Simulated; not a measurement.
The structure below was handed to an optimiser as a first guess. C3H7Se (intended: SMILES CC(C)[Se]), flat 2D drawing taken as the geometry.

```xyz
11

C     -1.6765     0.0531     0.0000
C     -0.0003     0.0531     0.0000
C      1.6760     0.0531     0.0000
Se    -0.0003    -1.6232     0.0000
H     -2.7639     0.0531     0.0000
H     -1.6765     1.1413     0.0000
H     -1.6765    -1.0342     0.0000
H     -0.0003     1.1472     0.0000
H      2.7664     0.0531     0.0000
H      1.6760     1.1406     0.0000
H      1.6760    -1.0370     0.0000
```
Charge 0, spin multiplicity 2.

Problem. What does the optimisation end at, by PBE-D3(BJ)/def2-TZVP, unrestricted?

Solution. After 72 energy evaluations the energy has fallen by 269.6 kcal/mol and it ends as a complex of C2H4Se + CH3 (closest contact H8···H10 2.8 Å). Against the intended bonding: No longer counted as bonds: C1–H7 (1.09 → 2.88 Å), C2–C3 (1.68 → 3.67 Å). Newly counted as bonds: Se4–H7 (1.78 → 1.49 Å) (as at the start). The end point (C1, close to Cs): minimum of the loosely bound pieces.

Final geometry:
```xyz
11

C     -2.2352     0.6145     0.0645
C     -0.9672     0.1965     0.0309
C      2.7025     0.1197    -0.1227
Se    -0.3192    -1.5933     0.0952
H     -3.0811    -0.0710     0.1369
H     -2.4606     1.6813     0.0191
H     -1.6680    -2.2083     0.1878
H     -0.1322     0.8978    -0.0414
H      2.7744    -0.3404     0.8596
H      2.6717     1.2030    -0.2137
H      2.7150    -0.4998    -1.0160
```

Another start of this set ends 50.3 kcal/mol lower at this level (the intended structure, SMILES CC(C)[Se]; C1, close to Cs). At the end point <S²> = 0.75. The run left the plane of its flat start without a push: numerical noise or an electronic solution of lower symmetry broke it. Which piece holds the spin is not read from the run. Distances between the pieces and their soft modes are only loosely converged. Bonds are judged by distance (1.2 times the sum of covalent radii, 1.32 for bridging hydrogen, 1.5 where pieces are held stiffly; atoms across a flat four-ring of two O, N, S or halogen bridges, and doubly bridged s-block atoms, are not joined).
